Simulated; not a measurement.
Tb3+, 62 electrons, occupied as [Xe] 4f7.75 6p0.25 (fractional occupations, a model configuration). Method: Dirac Kohn-Sham, LDA (Slater exchange, Perdew-Wang correlation), spin-unpolarised, spherical densities, point nucleus; open shells fill j = l - 1/2 first; computed with a radial shooting solver on a logarithmic mesh with Libxc functionals.

Spin-orbit splittings of the eigenvalues, e(l+1/2) - e(l-1/2), with zeta = 2 splitting/(2l+1) and mean radii in bohr:

shell	occ.	splitting (eV)	zeta (eV)	<r> j=l-1/2	<r> j=l+1/2
2p	6	745.7	497.1	0.07592	0.08287
3p	6	153.8	102.6	0.2288	0.2420
3d	10	33.59	13.44	0.2142	0.2183
4p	6	34.58	23.05	0.5519	0.5821
4d	10	6.273	2.509	0.6152	0.6258
4f	7.75	0.8672	0.2478	0.8110	0.8217
5p	6	4.995	3.330	1.432	1.519
6p	0.25	0.8800	0.5867	3.496	3.653

Cost: the run behind this took 0.14 s (wall time) on one thread (processor not recorded).
